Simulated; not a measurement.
Initial-state core-level shifts of the neptunium ion Np+ when its valence configuration changes from [Rn] 5f4 6d1 7s1. Method: scalar-relativistic Kohn-Sham, LDA (Slater exchange, Perdew-Wang correlation), spin-unpolarised, spherical densities, finite nucleus; Fermi nuclear charge, rms radius 5.7436 fm; computed with a radial shooting solver on a logarithmic mesh with Libxc functionals. Shifts are changes of the shell-averaged eigenvalues in eV (positive: less bound); the change of the density at the nucleus, which sets a Mossbauer isomer shift, is in e/bohr^3, on a base of 7.433e+06.

| valence | 3s | 4f | 5d | 6p | density at nucleus |
|---|---|---|---|---|---|
| 5f5 7s1 | +4.510 | +4.490 | +4.132 | +2.213 | -92.7 |
| 5f3 6d1 7s2 | -6.662 | -6.604 | -6.087 | -3.635 | +361.2 |
| 5f4 6d1 7p1 | -1.373 | -1.375 | -1.377 | -1.353 | -201.4 |
| 5f4 7s2 | -1.326 | -1.320 | -1.343 | -1.260 | +229.2 |
| 5f3.5 6d1 7s1 7p0.5 | -3.905 | -3.883 | -3.648 | -2.463 | +67.0 |
| 5f2 6d3 7s1 | -10.839 | -10.711 | -9.496 | -4.568 | +232.9 |
| 5f3 6d2 7s1 | -5.167 | -5.120 | -4.597 | -2.286 | +109.9 |
| 5f2 6d2 7s2 | -12.477 | -12.334 | -11.108 | -5.993 | +505.1 |
| 5f3 6d1 7p2 | -9.393 | -9.338 | -8.804 | -6.229 | -96.0 |

Timing: 10 timed runs behind this took 0.19 to 0.2 s of wall time each (median 0.19 s), on one thread (processor not recorded).
